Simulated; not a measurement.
W(C6H5Cl)(CO)3 (C9H5ClO3W), 19 atoms. Hardware: 2 threads of AMD EPYC 7R13 on a shared host and a share (18 GiB) of an NVIDIA H100 80GB HBM3.

In the def2 sets W takes a core potential; there is no spin–orbit coupling. Correlated methods freeze 17 core orbitals; core or outer-core shells of W are correlated, in sets that lack core-valence functions. Single mean-field runs in def2-TZVP are fitted with def2-universal-jkfit.

(1) How many basis functions does each of these runs have, and roughly what does it cost? r2SCAN-D4/def2-TZVP, charge 0 triplet, energy, from earlier orbitals; r2SCAN-D4/def2-TZVP, charge 0 singlet, energy, from earlier orbitals; PBE with 35 % exact exchange/def2-SVP, charge 0 triplet, energy, from earlier orbitals; PBE-QIDH/def2-TZVP, charge 1 doublet at the geometry of the charge 0 singlet, energy, from earlier orbitals; r2SCAN-D4/def2-SVP, charge 0 singlet, relaxation, 14 steps; PBE with 10 % exact exchange/def2-SVP, charge 0 triplet, energy, from earlier orbitals; PBE-QIDH/def2-TZVP, charge 0 singlet, energy, from earlier orbitals; PBE0-D4/def2-TZVP, charge 0 singlet, energy, from earlier orbitals; PBE0-D4/def2-TZVP, charge 0 triplet, energy, from earlier orbitals; RPA@PBE/def2-TZVP, charge 0 singlet, energy, from earlier orbitals; PBE-D4/def2-SVP, charge 0 singlet, energy, from earlier orbitals; r2SCAN-D4/def2-TZVP, charge 1 doublet at the geometry of the charge 0 singlet, energy, from earlier orbitals.

Answers

(1) Other jobs shared the machine, so times can vary by a factor of up to 3. A dash marks memory too small to be measured apart from the calling script's.

| run | functions | fitting or Cholesky vectors | wall time | peak host memory (GiB) |
| --- | --- | --- | --- | --- |
| r2SCAN-D4/def2-TZVP, charge 0 singlet, energy, from earlier orbitals | 479 | 1351 | 6.5 s | 1 |
| PBE-QIDH/def2-TZVP, charge 0 singlet, energy, from earlier orbitals | 479 | 1351 | 7 s | 2 |
| PBE-D4/def2-SVP, charge 0 singlet, energy, from earlier orbitals | 243 | 2643 | 7.5 s | – |
| PBE with 10 % exact exchange/def2-SVP, charge 0 triplet, energy, from earlier orbitals | 243 | 2425 | 9 s | 0.92 |
| PBE0-D4/def2-TZVP, charge 0 singlet, energy, from earlier orbitals | 479 | 1351 | 9.5 s | 0.96 |
| PBE with 35 % exact exchange/def2-SVP, charge 0 triplet, energy, from earlier orbitals | 243 | 2425 | 11 s | – |
| r2SCAN-D4/def2-TZVP, charge 1 doublet at the geometry of the charge 0 singlet, energy, from earlier orbitals | 479 | 1351 | 12 s | 1.3 |
| r2SCAN-D4/def2-TZVP, charge 0 triplet, energy, from earlier orbitals | 479 | 1351 | 13 s | 1.2 |
| PBE-QIDH/def2-TZVP, charge 1 doublet at the geometry of the charge 0 singlet, energy, from earlier orbitals | 479 | 1351 | 13 s | 2.1 |
| RPA@PBE/def2-TZVP, charge 0 singlet, energy, from earlier orbitals | 479 | 3243 | 14 s | 2.8 |
| PBE0-D4/def2-TZVP, charge 0 triplet, energy, from earlier orbitals | 479 | 1351 | 14 s | 1 |
| r2SCAN-D4/def2-SVP, charge 0 singlet, relaxation, 14 steps | 243 | 2643 | 75 s | – |
